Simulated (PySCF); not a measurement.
Positional isomers: benzothiophene methyl+silyl. Gas-phase values, no solvent. Strings in code marks are SMILES.

These are PySCF 2.14.0 with B3LYP-D3(BJ)/def2-TZVP // B3LYP-D3(BJ)/def2-SVP values and carry that method's errors. All candidates: neutral, multiplicity 1. B3LYP has the VWN-RPA correlation part, as in Gaussian. Excitations are Tamm–Dancoff values on a coarser integration grid. The basis has no diffuse functions, so Rydberg states are missing or too high.

```json
{
 "S1 excitation (TDA)": "4.47 eV",
 "HOMO": "-6.16 eV",
 "brightest of the four lowest singlets (TDA)": "5.35 eV"
}
```

Problem. Name which member has these values.
A) `Cc1cc2ccc([SiH3])cc2s1`
B) `Cc1ccc([SiH3])c2ccsc12`
C) `Cc1c([SiH3])ccc2sccc12`
D) `Cc1c([SiH3])ccc2ccsc12`

Solution. A, `Cc1cc2ccc([SiH3])cc2s1`. The others give `Cc1c([SiH3])ccc2sccc12`: 4.49 eV, -6.10 eV, 5.57 eV; `Cc1ccc([SiH3])c2ccsc12`: 4.50 eV, -6.18 eV, 5.55 eV; `Cc1c([SiH3])ccc2ccsc12`: 4.42 eV, -6.11 eV, 5.51 eV
